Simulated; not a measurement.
[Ni(CN)4]2- (NiC₄N₄²⁻). Charge -2, multiplicity 3. Geometry PBE-D4/def2-SVPD.

```xyz
9

Ni   -0.236   -0.080   -0.113
C     0.016   -1.724   -1.164
N     0.069   -2.710   -1.819
C     1.115    1.108   -0.847
N     1.921    1.834   -1.320
C    -1.688    1.160    0.366
N    -2.623    1.848    0.599
C     0.501   -0.562    1.619
N     0.925   -0.874    2.679
```

LC-ωPBE has ω = 0.4 bohr⁻¹. B3LYP takes the VWN-RPA correlation. A multiply charged anion in the gas phase is held together partly by the finite basis. At LDA (SPW92)/def2-TZVPD, revPBE-D4/def2-TZVPD, B3LYP-D4/def2-TZVPD, PBE0-D4/def2-TZVPD the highest occupied level of the charge -2 triplet lies above zero (up to 2.03 eV). It is a level of α spin, whose loss leaves a doublet; that state wasn't run at this geometry and level. The electron is either unbound and held by the finite basis, or the level is raised by self-interaction error. At PBE0-D4/def2-TZVPD a singlet of charge -2 lies 0.70 eV below the triplet, each at its own geometry.

Estimate the α-spin orbital energies around the gap (eV) with LDA (SPW92)/def2-TZVPD, revPBE-D4/def2-TZVPD, B3LYP-D4/def2-TZVPD, PBE0-D4/def2-TZVPD, LC-ωPBE/def2-TZVPD.


| orbital | LDA (SPW92)/def2-TZVPD | revPBE-D4/def2-TZVPD | B3LYP-D4/def2-TZVPD | PBE0-D4/def2-TZVPD | LC-ωPBE/def2-TZVPD |
| --- | --- | --- | --- | --- | --- |
| HOMO−9 | -0.83 | -0.49 | -1.76 | -2.03 | -5.07 |
| HOMO−8 | -0.79 | -0.48 | -1.72 | -2.00 | -5.03 |
| HOMO−7 | -0.44 | -0.06 | -1.27 | -1.55 | -4.49 |
| HOMO−6 | -0.41 | -0.06 | -1.24 | -1.54 | -4.44 |
| HOMO−5 | -0.40 | -0.04 | -1.15 | -1.40 | -4.38 |
| HOMO−4 | 0.39 | 0.67 | -1.04 | -1.34 | -4.16 |
| HOMO−3 | 0.40 | 0.69 | -0.99 | -1.26 | -4.11 |
| HOMO−2 | 1.15 | 1.42 | -0.32 | -0.62 | -3.31 |
| HOMO−1 | 1.42 | 1.61 | 0.00 | -0.28 | -3.03 |
| HOMO | 1.84 | 2.03 | 0.36 | 0.06 | -2.62 |
| LUMO | 6.33 | 6.32 | 6.61 | 6.76 | 7.89 |
| LUMO+1 | 6.50 | 6.74 | 7.17 | 7.36 | 8.77 |
| LUMO+2 | 6.73 | 6.97 | 7.36 | 7.50 | 8.90 |
| LUMO+3 | 7.01 | 7.18 | 7.49 | 7.70 | 8.97 |
| LUMO+4 | 7.11 | 7.33 | 7.73 | 7.95 | 9.57 |
| LUMO+5 | 7.25 | 7.40 | 7.90 | 8.14 | 9.63 |
| β HOMO | 1.68 | 1.90 | 0.12 | -0.20 | -2.90 |
| β LUMO | 2.49 | 3.11 | 4.27 | 4.81 | 6.85 |

Time and hardware: 5 timed runs behind this (inputs of 9 atoms) needed 5.5 to 36 s of wall time each (median 33 s), on 4 threads of Arm Neoverse V2. Among them: revPBE-D4/def2-TZVPD single point, 11 s; B3LYP-D4/def2-TZVPD single point, 33 s; PBE0-D4/def2-TZVPD single point, 35 s; LC-wPBE/def2-TZVPD single point, 36 s. Launch command: `dft run in.yaml --threads 4 --pin off --events-out ev --progress --plain --max-ram 8704MiB`. This isn't a like-for-like benchmark. The hosts were shared, and the program was a development build.
